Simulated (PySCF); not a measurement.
Allyl acetate, C₅H₈O₂.
Z-matrix (Å and degrees, PBE0-D3(BJ)/def2-TZVP geometry), rows numbered from 1:
```
C 
C   1  1.3238
C   2  1.4903  1  123.40
O   3  1.4359  2  110.87  1   120.38
C   4  1.3435  3  116.09  2   -89.92
C   5  1.4989  4  111.46  3   178.37
O   5  1.2006  4  123.99  3    -2.54
H   1  1.0850  2  121.04  3    -1.45
H   1  1.0838  2  121.66  3   178.98
H   2  1.0873  1  120.43  3  -179.92
H   3  1.0903  2  110.96  1    -1.58
H   3  1.0919  2  111.08  1  -123.87
H   6  1.0916  5  108.55  4   114.55
H   6  1.0876  5  112.10  4    -6.70
H   6  1.0903  5  108.68  4  -128.88
```

Computed with PySCF, PBE0-D3(BJ)/def2-TZVP geometry optimisation, gas phase.

Take the most abundant isotopes and a rigid rotor. The values belong to one conformer with, in the numbering `[CH2:1]=[CH:2][CH2:3][O:4][C:5]([CH3:6])=[O:7]`, C1–C2–C3–O4 120°, C2–C3–O4–C5 -90°, C3–O4–C5–C6 178°.

Q: What are A, B and C (GHz)?

A: Ia = 89.13, Ib = 313.52, Ic = 350.44 u·Å²; 505379 MHz·u·Å²/I gives 5670, 1612 and 1442 MHz, that is A = 5.6700, B = 1.6119, C = 1.4421 GHz.

Q: Classify the top.

A: A near-prolate asymmetric top. Ray's parameter κ = (2B − A − C)/(A − C) = -0.920; −1 is the prolate and +1 the oblate limit.

Q: Is it planar, by Δ = Ic − Ia − Ib?

A: Not planar: Δ = Ic − Ia − Ib = -52.22 u·Å². For a rigid frame Δ = −2 Σ m c², so Σ m c² = 26.11 u·Å² lies off the ab plane: 9.27 from hydrogen and 16.84 from heavier atoms. The atom farthest from that plane is 1.44 Å away.

Q: Give the other two planar moments, Paa and Pbb, and the rms extents of the mass along the axes.

A: Paa = Σ m a² = (Ib + Ic − Ia)/2 = 287.41 and Pbb = Σ m b² = (Ia + Ic − Ib)/2 = 63.02 u·Å². With the mass M = 100.05 u, the rms extents √(P/M) along a, b and c are 1.69, 0.79, 0.51 Å.

Q: Give the coordinates in the principal-axis frame, origin at the centre of mass.

A: The sense of each axis is arbitrary; atoms in the order of the calculation.
```csv
atom,mass (u),a (Å),b (Å),c (Å)
C1,12.000,2.577,0.728,-0.385
C2,12.000,1.875,-0.395,-0.379
C3,12.000,0.885,-0.737,0.681
O4,15.995,-0.423,-0.924,0.118
C5,12.000,-1.195,0.173,0.044
C6,12.000,-2.518,-0.131,-0.593
O7,15.995,-0.869,1.253,0.455
H8,1.008,2.441,1.477,0.388
H9,1.008,3.302,0.941,-1.162
H10,1.008,2.003,-1.129,-1.171
H11,1.008,0.847,0.040,1.445
H12,1.008,1.123,-1.697,1.145
H13,1.008,-3.303,0.012,0.152
H14,1.008,-2.562,-1.146,-0.980
H15,1.008,-2.693,0.588,-1.394
```

Q: Where do the levels up to J = 3 lie, in cm⁻¹?

A: Above 0(0,0):
J = 1: 1(0,1) 0.1019, 1(1,1) 0.2372, 1(1,0) 0.2429
J = 2: 2(0,2) 0.3054, 2(1,2) 0.4353, 2(1,1) 0.4523, 2(2,1) 0.8584, 2(2,0) 0.8586
J = 3: 3(0,3) 0.6104, 3(1,3) 0.7323, 3(1,2) 0.7663, 3(2,2) 1.1640, 3(2,1) 1.1649, 3(3,1) 1.8551, 3(3,0) 1.8551
Those of J = 1 are B + C, A + C and A + B.

Q: Predict some low-J microwave lines.

A: The dipole components are |μa| = 0.08 D, |μb| = 1.60 D, |μc| = 0.56 D. Intensities carry the squares of the components, which stand as 0.00 : 1.00 : 0.12 (a : b : c). Some lines, for components of 0.1 D or more:

```json
{"type": "c", "branch": "Q", "J(Ka,Kc)": "5(1,5) ← 5(0,5)", "MHz": "3015", "lower level (cm⁻¹)": "1.522"}
{"type": "c", "branch": "R", "J(Ka,Kc)": "1(1,0) ← 0(0,0)", "MHz": "7282", "lower level (cm⁻¹)": "0.000"}
{"type": "b", "branch": "R", "J(Ka,Kc)": "5(0,5) ← 4(1,4)", "MHz": "11809", "lower level (cm⁻¹)": "1.128"}
{"type": "b", "branch": "Q", "J(Ka,Kc)": "3(2,1) ← 3(1,2)", "MHz": "11949", "lower level (cm⁻¹)": "0.766"}
{"type": "b", "branch": "Q", "J(Ka,Kc)": "3(2,2) ← 3(1,3)", "MHz": "12942", "lower level (cm⁻¹)": "0.732"}
{"type": "b", "branch": "R", "J(Ka,Kc)": "4(1,4) ← 3(0,3)", "MHz": "15523", "lower level (cm⁻¹)": "0.610"}
{"type": "c", "branch": "R", "J(Ka,Kc)": "2(2,0) ← 1(1,0)", "MHz": "18457", "lower level (cm⁻¹)": "0.243"}
{"type": "b", "branch": "R", "J(Ka,Kc)": "2(2,0) ← 1(1,1)", "MHz": "18627", "lower level (cm⁻¹)": "0.237"}
{"type": "c", "branch": "Q", "J(Ka,Kc)": "5(3,3) ← 5(2,3)", "MHz": "20580", "lower level (cm⁻¹)": "2.086"}
{"type": "c", "branch": "Q", "J(Ka,Kc)": "4(3,2) ← 4(2,2)", "MHz": "20655", "lower level (cm⁻¹)": "1.574"}
{"type": "b", "branch": "Q", "J(Ka,Kc)": "3(3,0) ← 3(2,1)", "MHz": "20692", "lower level (cm⁻¹)": "1.165"}
{"type": "b", "branch": "Q", "J(Ka,Kc)": "3(3,1) ← 3(2,2)", "MHz": "20718", "lower level (cm⁻¹)": "1.164"}
{"type": "b", "branch": "Q", "J(Ka,Kc)": "5(3,3) ← 5(2,4)", "MHz": "20761", "lower level (cm⁻¹)": "2.080"}
{"type": "c", "branch": "R", "J(Ka,Kc)": "3(2,2) ← 2(1,2)", "MHz": "21846", "lower level (cm⁻¹)": "0.435"}
{"type": "c", "branch": "R", "J(Ka,Kc)": "4(2,3) ← 3(1,3)", "MHz": "25154", "lower level (cm⁻¹)": "0.732"}
{"type": "b", "branch": "R", "J(Ka,Kc)": "4(2,2) ← 3(1,3)", "MHz": "25232", "lower level (cm⁻¹)": "0.732"}
{"type": "c", "branch": "R", "J(Ka,Kc)": "5(2,4) ← 4(1,4)", "MHz": "28546", "lower level (cm⁻¹)": "1.128"}
{"type": "b", "branch": "Q", "J(Ka,Kc)": "5(4,2) ← 5(3,3)", "MHz": "28986", "lower level (cm⁻¹)": "2.773"}
{"type": "b", "branch": "Q", "J(Ka,Kc)": "4(4,0) ← 4(3,1)", "MHz": "28991", "lower level (cm⁻¹)": "2.263"}
{"type": "c", "branch": "R", "J(Ka,Kc)": "4(3,2) ← 3(2,2)", "MHz": "32945", "lower level (cm⁻¹)": "1.164"}
{"type": "b", "branch": "R", "J(Ka,Kc)": "4(3,1) ← 3(2,2)", "MHz": "32945", "lower level (cm⁻¹)": "1.164"}
{"type": "c", "branch": "R", "J(Ka,Kc)": "5(3,3) ← 4(2,3)", "MHz": "36020", "lower level (cm⁻¹)": "1.571"}
{"type": "c", "branch": "R", "J(Ka,Kc)": "4(4,0) ← 3(3,0)", "MHz": "41218", "lower level (cm⁻¹)": "1.855"}
{"type": "b", "branch": "R", "J(Ka,Kc)": "5(4,2) ← 4(3,1)", "MHz": "44273", "lower level (cm⁻¹)": "2.263"}
{"type": "b", "branch": "R", "J(Ka,Kc)": "5(4,1) ← 4(3,2)", "MHz": "44274", "lower level (cm⁻¹)": "2.263"}
```

Q: Estimate the classical rotational partition function at 10 K, 50 K and 500 K.

A: Point group C1, symmetry number σ = 1; q = (√π/σ)·√((kT/h)³/(ABC)), k/h = 20836.6 MHz/K: 1470 at 10 K, 16400 at 50 K, 519000 at 500 K.

PBE0-D3(BJ)/def2-TZVP frequencies: not computed here. Constants of a rigid frame at the computed geometry: no zero-point averaging, no centrifugal distortion. A rigid rotor knows nothing of internal rotation, which can split or shift real lines.

Hardware: Arm Neoverse V2, one thread, shared host. Cost: 4.7 min wall, 1.3 GiB resident at most. These figures are those of the optimisation.
